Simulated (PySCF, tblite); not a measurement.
Isomers of C4H8SSi2, one GFN2-xTB conformer each. Single-point energies are computed at PBE0/pcSseg-1 (PySCF, gas phase, no added dispersion term), electronic only.

```json
{"SMILES": "C#C[SiH2]/C=C/S[SiH3]", "GFN2-xTB relative energy (kJ/mol)": "115.3"}
{"SMILES": "C=CC#C[SiH2]S[SiH3]", "GFN2-xTB relative energy (kJ/mol)": "0.0"}
```

Conformers: `[CH:1]#[C:2][SiH2:3]/[CH:4]=[CH:5]/[S:6][SiH3:7]` with C2–Si3–C4–C5 1°, C4–C5–S6–Si7 -1°; `[CH2:1]=[CH:2][C:3]#[C:4][SiH2:5][S:6][SiH3:7]` with C4–Si5–S6–Si7 180°.

Q: What does PBE0/pcSseg-1 give for the same structures?

A: 
```json
{"SMILES": "C=CC#C[SiH2]S[SiH3]", "PBE0/pcSseg-1 E (Eh)": "-1133.74289", "PBE0/pcSseg-1 (kJ/mol)": "0.0", "GFN2-xTB (kJ/mol)": "0.0", "point group": "Cs"}
{"SMILES": "C#C[SiH2]/C=C/S[SiH3]", "PBE0/pcSseg-1 E (Eh)": "-1133.70698", "PBE0/pcSseg-1 (kJ/mol)": "94.3", "GFN2-xTB (kJ/mol)": "115.3", "point group": "Cs"}
```

Both levels put the same isomer lowest. 

Q: Which frontier levels, dipoles and rotational constants go with these structures?

A: 
```
               SMILES  HOMO (eV, PBE0/pcSseg-1)  LUMO (eV)  dipole (D)       A, B, C (MHz)
  C=CC#C[SiH2]S[SiH3]                     -7.26      -1.38        1.47  6998, 446.6, 423.9
C#C[SiH2]/C=C/S[SiH3]                     -6.75      -0.48        0.94  3315, 600.5, 514.5
```

Q: What happens when harmonic zero-point energies from GFN2-xTB frequencies are added?

A: 
```csv
SMILES,ZPE (kJ/mol),electronic (kJ/mol),with ZPE (kJ/mol)
C=CC#C[SiH2]S[SiH3],245.7,0.0,0.0
C#C[SiH2]/C=C/S[SiH3],242.4,94.3,91.0
```

The zero-point energies span 3.3 kJ/mol. The order is unchanged.

Wall time of the runs with 15 atoms in the input: PBE0/pcSseg-1 NMR shielding in PySCF (2 runs), 19 to 51 s each. They ran on one thread of Arm Neoverse V1 or Arm Neoverse V2. The times give a sense of scale. The hosts were shared, so the times are rough.
